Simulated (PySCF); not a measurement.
## Predicted spectroscopic data

Level of theory: PBE0/pcSseg-1 with gauge-including orbitals, structure optimised with GFN2-xTB, in PySCF 2.14.0 with density-fitted response routines (isolated molecule, no relativistic terms, single conformer, averaged over atoms made equivalent by symmetry, fast rotation or ring inversion).

Shifts are taken against calculated references (same method and geometry level): TMS for 1H, 13C. Splittings of carbon signals by F and P are missing where no couplings were computed. Where no couplings were computed, multiplicities follow the n + 1 count of equivalent neighbours, and m marks all less simple cases (inequivalent or close neighbours, rings, F or P nearby). Shifts are as computed. Against solution values, carbons near 30 ppm lie about +3 ppm off and those near 130 ppm about +5 ppm; carbons on Cl a further +6 ppm. Of 1309 compounds with measured shifts, 239 miss one by over three times the rms of a fit or turn the order of signals round; such compounds aren't used in these exercises. Carbons bonded to Cl come out too deshielded.

**1.** SMILES C=C1[SiH2][C@@H](Cl)[C@H]1F, C₄H₆ClFSi. 1H NMR (500 MHz, computed): δ 6.77 (m, 1H), 6.29 (m, 1H), 5.52 (m, 1H), 4.92 (m, 1H), 4.63 (m, 1H), 3.97 (m, 1H). 13C{1H} NMR (computed): δ 156.5, 140.8, 93.0, 51.0.

**2.** `C(C=C)(F)(C#CC)C#CC`, C₉H₉F. 1H NMR (500 MHz, computed): δ 5.93 (m, 1H), 5.80 (m, 1H), 5.46 (m, 1H), 2.07 (s, 6H). 13C{1H} NMR (computed): δ 146.1, 118.7, 91.8, 82.6, 82.3, 4.7.

Of two timed runs behind this (PBE0/pcSseg-1 NMR shielding; inputs of 13 to 19 atoms), the shorter needed 41 s of wall time and the longer 42 s, on one thread of Arm Neoverse N1 or Arm Neoverse V1. The hosts were shared with other jobs, which can slow a run.
